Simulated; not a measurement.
Consider the formal exchange of groups at a B–H bond: `[SiH3]BCl` + `CBCCF` → `CBB([SiH3])Cl` + `CCF`.

Isolated molecules relaxed with PBE0-D4/def2-TZVP; ΔE leaves out vibrations. CBS: MP2 limit from def2 TZ/QZ plus the TZ coupled-cluster correction, frozen cores. This one scheme is used for every species. Functionals use def2-TZVPP. Each species was taken in one conformer, which may not be the lowest.

`[SiH3]BCl`:

```xyz
7

Si   -0.620   -0.388    0.465
B     0.759    0.484   -0.719
Cl    2.183    1.234   -0.059
H    -1.932    0.286    0.252
H    -0.271   -0.325    1.908
H    -0.775   -1.814    0.061
H     0.656    0.522   -1.908
```

`CBCCF`:

Cartesian coordinates in Å:
```
C -0.343 0.346 -1.701
B -1.036 -0.093 -0.378
C -0.324 -0.294 1.000
C 1.148 -0.001 1.073
F 1.635 -0.233 2.353
H -0.264 -0.564 -2.316
H 0.662 0.762 -1.611
H -0.965 1.024 -2.292
H -2.213 -0.340 -0.412
H -0.518 -1.327 1.323
H -0.865 0.315 1.739
H 1.720 -0.638 0.391
H 1.363 1.044 0.832
```

`CBB([SiH3])Cl`:

```xyz
12

C     0.897    1.185    1.482
B     1.091    0.281    0.226
B    -0.024    0.073   -0.977
Si   -1.406   -1.413   -0.956
Cl   -0.073    1.161   -2.356
H     1.325    0.756    2.392
H     1.506    2.079    1.270
H    -0.119    1.530    1.677
H     2.133   -0.316    0.124
H    -1.215   -2.363    0.174
H    -1.357   -2.177   -2.233
H    -2.757   -0.797   -0.822
```

`CCF`:

```xyz
8

C     0.399   -0.642    0.147
C    -0.367    0.634   -0.074
F    -0.875    0.667   -1.362
H     0.798   -0.664    1.165
H     1.234   -0.718   -0.552
H    -0.249   -1.510    0.013
H     0.273    1.513    0.048
H    -1.213    0.719    0.614
```

| level | ΔE (kJ/mol) |
| --- | --- |
| PBE-D4 | -1.2 |
| PBE | -0.1 |

Problem. What does CCSD(T)/CBS give? (Best estimate.)

Solution. Computed: +8.2 kJ/mol. The listed levels differ from it by -9.4, -8.3 kJ/mol.

Largest T1 diagnostic among the species: 0.014.

From PBE to PBE0 (25 % exact exchange), in def2-TZVPP and without D4, ΔE moves by +3.5 kJ/mol.

CCSD(T)/CBS has its own doubt, a few kJ/mol and more with outer-core shells, so smaller differences from it don't rank the levels.

Wall-clock times of runs on species here (7 to 13 atoms): PBE-D4/def2-TZVPP single point (4 runs), 1.1 to 2.1 s each on 2 to 4 threads; PBE0-D4/def2-TZVPP single point (4 runs), 1.3 to 2.1 s each on 2 to 4 threads; PBE0-D4/def2-TZVP relaxation (4 runs), 9.5 to 66 s each on 2 to 4 threads; CCSD(T)/def2-TZVPP single point (4 runs), 2.2 to 99 s each on 2 to 4 threads, plus one NVIDIA H100 GPU for one of the runs; PBE0-D4/def2-TZVP vibrational analysis (2 runs), 30 to 48 s each on 2 threads. They ran on various AMD EPYC and Intel Xeon processors (where recorded). Some hosts and some GPUs were shared, and the program was a development build.
